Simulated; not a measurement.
Q: All-electron calculation, non-relativistic Kohn-Sham, LB94 model potential, spin-polarised, spherical densities, point nucleus; open shells are filled with parallel spins first (spin-orbit coupling, left out, can overturn this in heavy ions). Program: a radial shooting solver on a logarithmic mesh with Libxc functionals. Response by self-consistent Sternheimer equations with the Hartree and adiabatic LDA kernel. For heavy and open-shell atoms this level of theory can miss by tens of per cent. Rank Bh, P2+, Am+, Re3+ (NIST ground configurations) by static dipole polarisability, largest first.

A: Am+ 90.06, Bh 86.94, P2+ 8.927, Re3+ 6.587 bohr^3.

Time and hardware: 4 timed runs behind this took 0.38 to 5 s of wall time each, on one thread (processor not recorded).
